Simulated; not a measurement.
Values are calculated unless marked as measured or tabulated.
All-electron atom: Kr2+ in [Ar] 3d10 4s2 4p4 (the NIST ground configuration).

Code: a radial shooting solver on a logarithmic mesh with Libxc functionals. Model: Dirac Kohn-Sham, PBEsol, spin-unpolarised, spherical densities, finite nucleus; open shells fill j = l - 1/2 first; Fermi nuclear charge, rms radius 4.1884 fm.

Energy parts (hartree):
part                       energy
total                 -2787.23817
kinetic                2862.11021
electron-nucleus      -6706.01959
Hartree                1150.67654
exchange-correlation    -94.00533

Orbitals (lengths in bohr, moments of r in powers of bohr):
orbital  occ.  eigenvalue (hartree)   <1/r>     <r^2>  small-component weight
1s1/2       2             -520.6847   36.75  0.002320                1.71e-02
2s1/2       2             -69.37325   8.223   0.03969                3.39e-03
2p1/2       2             -62.79897   8.194   0.03041                3.39e-03
2p3/2       4             -60.82282   7.909   0.03184                3.30e-03
3s1/2       2             -10.61068   2.713    0.3236                8.30e-04
3p1/2       2              -8.28942   2.599    0.3333                7.78e-04
3p3/2       4              -7.99828   2.531    0.3463                7.56e-04
3d3/2       4              -3.94825   2.285    0.3760                6.38e-04
3d5/2       6              -3.90025   2.267    0.3813                6.31e-04
4s1/2       2              -1.69060  0.8901     2.559                1.45e-04
4p1/2       2              -1.15646  0.7691     3.377                1.12e-04
4p3/2       2              -1.12678  0.7533     3.497                1.08e-04

The highest occupied level is 4p3/2 at -30.661 eV. Summed over all electrons, <r^2> = 25.63 bohr^2, which gives a Langevin (diamagnetic) susceptibility term of -20.3 x 10^-6 cm^3/mol.

Time and hardware: the run behind this took 0.09 s on one thread (processor not recorded).
